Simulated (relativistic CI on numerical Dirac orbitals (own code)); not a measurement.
Method of calculation: Dirac-Coulomb-Breit CI, KLI orbitals optimised for each configuration, a model potential for QED, unscaled Slater integrals (own radial code, finite nucleus).

Configuration list (outside the closed core [Xe] 4f14 5d10 6s2): 5f14.6p6.6d2, 5f14.6p6.6d.7s, 5f14.6p6.7s2, 5f14.6p6.6d.6f, 5f14.6p6.7s.7p, 5f14.6p6.6d.7p, 5f14.6p5.6d3, 5f14.6p6.6f.7s, 5f14.6p6.6f2, 5f14.6p6.7p2, 5f14.6p6.6d.6g, 5f14.6p6.6d.7d, 5f14.6p6.6d.8s, 5f14.6p6.5g.7s, 5f14.6p6.6f.7p, 5f14.6p6.5g2, 5f14.6p6.6d.8p, 5f13.6p6.6d3, 5f14.6p6.6d.5g, 5f14.6p6.6g.7s, 5f14.6p5.6d2.6f, 5f14.6p6.6d.7f, 5f14.6p6.6g2, 5f14.6p6.5g.7p, 5f14.6p6.6d.9s, 5f13.6p6.6d2.7s, 5f14.6p5.6d2.7s, 5f14.6p6.6d.9p, 5f13.6p6.6d2.5g, 5f14.6p6.6g.7p. Double excitations out of closed p, d and f shells are left out; levels of such configurations are missing from the list, as are those of other unlisted configurations, and high levels can miss mixing partners. These lack a partner that the ground configuration has and come out too high: 5f14.6p5.6d2.6f, 5f13.6p6.6d2.7s, 5f14.6p5.6d2.7s, 5f13.6p6.6d2.5g.

At this charge configurations can still be misplaced by up to about 7 % of their energy. Terms inside the open d or f shell come out 10 to 20 % too wide with unscaled integrals. Levels and lines within the n = 5 or 6 shells can be off by up to 10 % or somewhat more, and those that change n by about 2 %, since core polarisation is missing.

Outline of the computed level scheme of Mt VIII. Lowest level of each configuration: 5f14.6p6.6d2 3F_2 at 0.0000 eV; 5f14.6p6.6d.7s 3D_1 at 11.4693 eV; 5f14.6p6.6d.7p 3F°_2 at 21.8375 eV; 5f14.6p6.7s2 1S_0 at 23.8335 eV; 5f14.6p6.7s.7p 3P°_0 at 32.7769 eV; 5f14.6p6.6d.6f 3H°_4 at 40.6602 eV; 5f14.6p5.6d3 5F°_2 at 41.3608 eV.

Some strong electric-dipole decays among the lowest 45 levels: 5f14.6p6.6d.6f 3G°_3 → 5f14.6p6.6d2 3F_2 (1.9e+10 s⁻¹); 5f14.6p6.6d.7p 3D°_3 → 5f14.6p6.6d2 1G_4 (1.6e+10 s⁻¹); 5f14.6p6.6d.6f 3D°_1 → 5f14.6p6.6d2 3P_0 (1.4e+10 s⁻¹); 5f14.6p6.6d.6f 3H°_4 → 5f14.6p6.6d2 3F_3 (1.3e+10 s⁻¹); 5f14.6p6.6d.7p 3P°_2 → 5f14.6p6.6d2 3P_2 (1.0e+10 s⁻¹); 5f14.6p6.6d.7p 3F°_3 → 5f14.6p6.6d2 3F_4 (1.0e+10 s⁻¹); 5f14.6p6.6d.6f 3F°_2 → 5f14.6p6.6d2 3F_2 (1.0e+10 s⁻¹); 5f14.6p6.6d.6f 3F°_3 → 5f14.6p6.6d2 3P_2 (9.9e+09 s⁻¹).

LS names give the leading component of a level, which can be under half, so a name can repeat, a term be missing and a line seem to break the LS rules.

Run time: the run behind this took 7 s of wall time on one thread of Arm Neoverse V1. The host was shared with other jobs, which can slow a run.
